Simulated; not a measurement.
**Reading a saddle point**

A first-order saddle point of C₆H₁₆BN, singlet, PBE0-D4/def2-TZVP, with one imaginary mode of 2086i cm⁻¹:

B1  (0.661, 1.214, 0.926)
N2  (-0.421, 0.757, 0.140)
C3  (-0.799, -1.115, -0.869)
C4  (0.587, -1.524, -1.212)
C5  (-1.620, -0.534, -1.964)
C6  (-1.455, -1.651, 0.267)
H7  (-1.111, -0.417, 0.607)
C8  (1.718, 0.182, 1.514)
C9  (0.854, 2.747, 1.280)
H10  (-1.010, 1.498, -0.229)
H11  (1.174, -1.753, -0.326)
H12  (0.502, -2.446, -1.803)
H13  (1.102, -0.774, -1.810)
H14  (-1.057, 0.174, -2.572)
H15  (-2.521, -0.057, -1.578)
H16  (-1.938, -1.366, -2.605)
H17  (-2.536, -1.734, 0.237)
H18  (-0.925, -2.383, 0.866)
H19  (1.306, -0.810, 1.716)
H20  (2.539, 0.047, 0.797)
H21  (2.180, 0.547, 2.436)
H22  (0.728, 2.903, 2.359)
H23  (1.876, 3.075, 1.057)
H24  (0.162, 3.420, 0.765)
(Å)

Program: an electronic-structure code. Basis: def2-TZVPP and def2-QZVPP. Cores are frozen in the correlated methods. Extrapolation: Hartree–Fock as exp(−7.88 √X), correlation as X^−2.97.

**Question.** Which contacts change along the imaginary mode, and what lies on either side? (Judge from chemistry; the calculation decides.)

**Answer.** By the calculation: The step is C₆H₁₆BN ([CH3][B]([CH3])[NH][C]([CH3])([CH3])[CH3]) → C₂H₈BN ([CH3][B]([CH3])[NH2]) + C₄H₈ (C=C(C)C), with the molecules in contact on both sides. Shortening one way: N2–H7; lengthening the same way: N2–C3, C6–H7.
| pair | one side (Å) | saddle (Å) | other side (Å) |
| --- | --- | --- | --- |
| N2–H7 | 2.71 | 1.44 | 1.01 |
| N2–C3 | 1.47 | 2.16 | 3.43 |
| C6–H7 | 1.09 | 1.33 | 2.62 |

**Question.** Which side is lower, and how far does the saddle lie above each? (To be estimated.)

**Answer.** By the calculation: The side with N2–C3, C6–H7 short is lower by 12.45 kcal/mol; the saddle lies 87.35 kcal/mol above it and 74.90 kcal/mol above the other (CCSD(T) at an estimated basis limit (MP2 extrapolated from triple and quadruple zeta, plus CCSD(T) − MP2 in triple zeta); electronic energies).

The T1 diagnostic stays at or below 0.015.

Labels in which every atom is bracketed show which atoms are joined, not bond orders.

For scale, one of the runs: CCSD(T)/def2-TZVPP, 472 basis functions (an equivalent command: `dft run in.yaml --threads 6 --backend cuda`). The run took 33 s on 6 CPU threads and a share of one NVIDIA H100 (shared host), with 1 GiB of host memory at its peak.
